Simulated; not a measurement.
Q: The mean radii <r> (bohr) of the occupied orbitals of an atom or ion are listed with their occupations. Calculated with a radial shooting solver on a logarithmic mesh with Libxc functionals: Dirac Kohn-Sham, RPBE, spin-unpolarised, spherical densities, point nucleus.

orbital  occ.      <r>
1s1/2       2  0.01257
2s1/2       2  0.05193
2p1/2       2  0.04175
2p3/2       4  0.05271
3s1/2       2   0.1356
3p1/2       2   0.1270
3p3/2       4   0.1467
3d3/2       4   0.1261
3d5/2       6   0.1317
4s1/2       2   0.2933
4p1/2       2   0.2909
4p3/2       4   0.3287
4d3/2       4   0.3234
4d5/2       6   0.3344
4f5/2       6   0.3190
4f7/2       8   0.3243
5s1/2       2   0.6016
5p1/2       2   0.6221
5p3/2       4   0.7025
5d3/2       4   0.7747
5d5/2       6   0.8026
6s1/2       2    1.333
6p1/2       2    1.492
6p3/2       4    1.761
5f5/2       6    1.222
7s1/2       1    3.667
5f7/2       3    1.272

Name the element and its charge. Open shells, if any, fill j = l - 1/2 first.

A: Z = 97, berkelium, charge +1: Bk+ in [Rn] 5f9 7s1. The 1s radius gives Z: for a bare nucleus <r> = (2 gamma + 1)/(2Z) with gamma = sqrt(1 - (Z/c)^2), 0.01244 bohr for Z = 97, and screening makes it slightly larger (0.01257 here). The occupations add up to 96, and the charge is Z minus that.

The calculation behind this took 0.23 s on one thread of Arm Neoverse V2. The host was shared, so the time is rough.
